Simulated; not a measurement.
Fl3+, configuration [Rn] 5f14 6d9 7s2 (not the ground configuration).

All-electron calculation, scalar-relativistic Kohn-Sham, LDA (Slater exchange, Perdew-Wang correlation), spin-polarised, spherical densities, finite nucleus; open shells are filled with parallel spins first (spin-orbit coupling, left out, can overturn this in heavy ions); Fermi nuclear charge, rms radius 6.1 fm (estimated from 0.836 A^(1/3) + 0.57 fm). Program: a radial shooting solver on a logarithmic mesh with Libxc functionals.

Energy parts (eV):
part                       energy
total                 -1338945.15
kinetic                1800287.58
electron-nucleus      -3590815.99
Hartree                 470153.86
exchange-correlation    -18570.59

Orbitals (lengths in bohr, moments of r in powers of bohr; r(max) is where P^2 peaks; r(90%) holds 90 % of the orbital's charge):
| orbital | occ. | eigenvalue (eV) | r(90%) | r(max) | <r^2> | <1/r> |
|---|---|---|---|---|---|---|
| 1s up | 1 | -201712.1 | 0.0182 | 0.005014 | 0.0001319 | 196.1 |
| 1s down | 1 | -201712.1 | 0.0182 | 0.005014 | 0.0001319 | 196.1 |
| 2s up | 1 | -41462.37 | 0.0632 | 0.03310 | 0.001913 | 46.29 |
| 2s down | 1 | -41462.33 | 0.0632 | 0.03310 | 0.001913 | 46.29 |
| 2p up | 3 | -30757.62 | 0.0669 | 0.03108 | 0.002035 | 32.16 |
| 2p down | 3 | -30757.57 | 0.0669 | 0.03108 | 0.002035 | 32.16 |
| 3s up | 1 | -11185.49 | 0.154 | 0.09621 | 0.01251 | 16.40 |
| 3s down | 1 | -11185.47 | 0.154 | 0.09621 | 0.01251 | 16.40 |
| 3p up | 3 | -8337.670 | 0.172 | 0.1055 | 0.01527 | 12.60 |
| 3p down | 3 | -8337.643 | 0.172 | 0.1055 | 0.01527 | 12.60 |
| 3d up | 5 | -6671.098 | 0.164 | 0.08758 | 0.01310 | 11.29 |
| 3d down | 5 | -6671.060 | 0.164 | 0.08758 | 0.01310 | 11.29 |
| 4s up | 1 | -3246.291 | 0.318 | 0.2134 | 0.05582 | 7.155 |
| 4s down | 1 | -3246.247 | 0.318 | 0.2134 | 0.05582 | 7.155 |
| 4p up | 3 | -2325.574 | 0.362 | 0.2407 | 0.07167 | 5.738 |
| 4p down | 3 | -2325.532 | 0.362 | 0.2407 | 0.07167 | 5.738 |
| 4d up | 5 | -1692.496 | 0.382 | 0.2437 | 0.07739 | 5.120 |
| 4d down | 5 | -1692.448 | 0.382 | 0.2437 | 0.07738 | 5.120 |
| 4f up | 7 | -1113.266 | 0.373 | 0.2048 | 0.06958 | 4.754 |
| 4f down | 7 | -1113.220 | 0.373 | 0.2048 | 0.06958 | 4.754 |
| 5s up | 1 | -881.5774 | 0.614 | 0.4241 | 0.2134 | 3.403 |
| 5s down | 1 | -881.4879 | 0.614 | 0.4241 | 0.2134 | 3.403 |
| 5p up | 3 | -572.6779 | 0.719 | 0.4888 | 0.2898 | 2.753 |
| 5p down | 3 | -572.5912 | 0.719 | 0.4888 | 0.2897 | 2.753 |
| 5d up | 5 | -340.3210 | 0.822 | 0.5370 | 0.3702 | 2.353 |
| 5d down | 5 | -340.2252 | 0.822 | 0.5371 | 0.3701 | 2.353 |
| 6s up | 1 | -193.2671 | 1.24 | 0.8341 | 0.8649 | 1.564 |
| 6s down | 1 | -192.9560 | 1.24 | 0.8338 | 0.8636 | 1.565 |
| 5f up | 7 | -129.0022 | 1.01 | 0.5884 | 0.5234 | 1.926 |
| 5f down | 7 | -128.8499 | 1.01 | 0.5884 | 0.5226 | 1.927 |
| 6p up | 3 | -107.9644 | 1.56 | 1.014 | 1.351 | 1.202 |
| 6p down | 3 | -107.4646 | 1.56 | 1.013 | 1.349 | 1.204 |
| 6d up | 5 | -46.3689 | 2.17 | 1.281 | 2.492 | 0.8693 |
| 6d down | 4 | -45.8079 | 2.18 | 1.281 | 2.502 | 0.8683 |
| 7s up | 1 | -42.4454 | 2.84 | 1.823 | 4.460 | 0.6400 |
| 7s down | 1 | -42.0403 | 2.85 | 1.827 | 4.492 | 0.6372 |

The highest occupied level is 7s down at -42.040 eV. The spin density at the nucleus is -7.69 e/bohr^3 (1s -0.77, 2s -4.27, 3s 1.44, 4s 1.75, 5s -0.84, 6s -44.40, 7s 39.41). Spin moment in Bohr magnetons: 1. Summed over all electrons, <r^2> = 56.99 bohr^2, which gives a Langevin (diamagnetic) susceptibility term of -45.1 x 10^-6 cm^3/mol.

The run behind this took 0.43 s of wall time on one thread (processor not recorded).
